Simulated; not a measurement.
Reactions of F$_{2}$H$_{4}$OSi$_{2}$, SMILES `O[SiH2][SiH](F)F`.

Program: an electronic-structure code. Geometries: PBE0-D4/def2-TZVP. ΔE: electronic, gas phase. CCSD(T)/CBS is the MP2 limit (def2-TZVPP, def2-QZVPP) plus CCSD(T) − MP2 in def2-TZVPP, frozen cores. This one scheme is used for every species, atoms too. For atomizations the MP2-based limit and the directly extrapolated one differ by several kJ/mol either way, and by 10 to 25 for some Ge, Se and Sn compounds, so smaller differences from it don't rank the levels. No spin–orbit coupling; open shells (•) take unrestricted orbitals. Spin–orbit coupling would lower the free atoms: a little for F, O, Si. One conformer a species, not always the lowest.

(1) Order these by ΔE at CCSD(T)/CBS, lowest first. (Best estimate.)
A. `O[SiH2][SiH](F)F` + CH₃SH → `CS[SiH](F)F` + `O[SiH3]`
B. `O[SiH2][SiH](F)F` → `O[SiH2]F` + `F[SiH]`
C. `O[SiH2][SiH](F)F` + H₂ → `F[SiH](F)[SiH3]` + H₂O
D. `O[SiH2][SiH](F)F` + `C=C` → `C=C[SiH](F)F` + `O[SiH3]`
E. `O[SiH2][SiH](F)F` + `N[Si](O)(Cl)Cl` → `O[SiH2]N[Si](O)(Cl)Cl` + `F[SiH2]F`
F. `O[SiH2][SiH](F)F` → 2 F• + 4 H• + O• + 2 Si•
G. `O[SiH2][SiH](F)F` + `C=C` → `C=C[SiH2][SiH](F)F` + H₂O
H. `O[SiH2][SiH](F)F` + HCl → `O[SiH2][SiH](F)Cl` + H–F

Largest T1 diagnostic: 0.015, for `F[SiH]`.

## Answers

(1) E (-103.1 kJ/mol), A (-87.4 kJ/mol), D (-33.0 kJ/mol), H (+36.4 kJ/mol), C (+52.8 kJ/mol), G (+72.5 kJ/mol), B (+176.1 kJ/mol), F (+3312.1 kJ/mol).

Wall times of runs on species here (2 to 12 atoms): PBE0-D4/def2-TZVPP single point (18 runs), 0.05 to 4.6 s each on 2 to 4 threads, plus one NVIDIA H100 GPU for 2 of the runs; MP2/def2-QZVPP single point (9 runs), 4.3 to 32 s each on 2 to 4 threads, plus one NVIDIA H100 GPU for 2 of the runs. They ran on various AMD EPYC, Arm Neoverse and Intel Xeon processors (where recorded). Some hosts and some GPUs were shared, and the program was a development build.
